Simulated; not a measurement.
Fractional charge and spin in the 6p shell of einsteinium: the spin-up occupation runs from 2 to 3 and the spin-down occupation from 2 to 3; the fullest corner is Es+, [Hg] 5f(up 5.5, down 5.5) 7s(up 0.5, down 0.5) 6p(up 3, down 3). Method: scalar-relativistic Kohn-Sham, PBE, spin-polarised, spherical densities, finite nucleus; Fermi nuclear charge, rms radius of each element as measured or else 0.836 A^(1/3) + 0.57 fm; computed with a radial shooting solver on a logarithmic mesh with Libxc functionals. Energy (eV) above the fullest corner. The planes named below are the two flat planes that join the four corners, with an edge along up + down = one added electron.

down \ up       2    2.25     2.5    2.75       3
2          85.877  72.463  59.812  47.913  36.756
2.25       72.463  59.859  48.006  36.894  26.512
2.5        59.812  48.006  36.940  26.602  16.980
2.75       47.913  36.894  26.602  17.024   8.148
3          36.756  26.512  16.980   8.148   0.000

Corners above the fullest one (they belong to Es2+ and the next ion): (up 3, down 2) 36.756 eV, (up 2, down 3) 36.756 eV, (up 2, down 2) 85.877 eV. With half an added electron in each spin the energy lies 0.184 eV from the planes, and with half an added electron in spin up alone -1.505 eV. The planes are only a guide here: the flat-plane condition holds for ground states with one frontier orbital, while this shell lies below other occupied shells, so the corners above the fullest one are inner-hole states and not the ground states of those ions.

Run times: 15 timed runs behind this needed 0.47 to 0.48 s of wall time each (median 0.48 s), on one thread (processor not recorded).
